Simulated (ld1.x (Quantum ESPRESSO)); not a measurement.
Building the RRKJ potential for C (LDA (PZ), scalar-relativistic).

carbon (C), norm-conserving RRKJ (Kleinman–Bylander form), made with ld1.x (Quantum ESPRESSO) 7.5 (LDA (PZ), scalar-relativistic). Core [He], reference 2s2 2p2. Waves: 2s (bound): rc 0.90 bohr; 2p (bound): rc 1.50 bohr; 3d channel at -0.05 Ry: rc 1.25 bohr. Local part: all-electron potential smoothed inside 0.85 bohr (lloc = -1). Core correction: a·sin(br)/r model core inside 0.45 bohr.

All-electron outer shells of the reference configuration (LDA (PZ), scalar-relativistic, ld1.x):

```json
{"shell": "1s", "level (eV)": "-270.81", "outermost node (bohr)": "–", "outermost maximum (bohr)": "0.18"}
{"shell": "2s", "level (eV)": "-13.64", "outermost node (bohr)": "0.38", "outermost maximum (bohr)": "1.22"}
{"shell": "2p", "level (eV)": "-5.42", "outermost node (bohr)": "–", "outermost maximum (bohr)": "1.19"}
```

(1) Estimate the cutoffs (Ry, on a coarse ladder) from which the occupation-weighted sum of valence levels, in a spherical-Bessel basis at the reference potential, stays within 10 and 1 mRy of its value at 400 Ry.

(2) What does a ghost test show?

(3) Tests: 2s2 2p1; 2s2 2p0; 2s1 2p0; 2s2 2p1.5; 2s1 2p3; 2s2 2p2.3; 2s1 2p2. Which has the largest error in its energy relative to the reference configuration, and how large is it?

## Answers

(1) 45 Ry and 100 Ry.

(2) No extra level below or beside the all-electron valence levels (s, p, d, f tested).

(3) 2s1 2p0, with +242 meV (all-electron minus pseudo) on +83.22 eV.

Timing: the run behind this took 0.97 s (wall time) on one thread (processor not recorded).
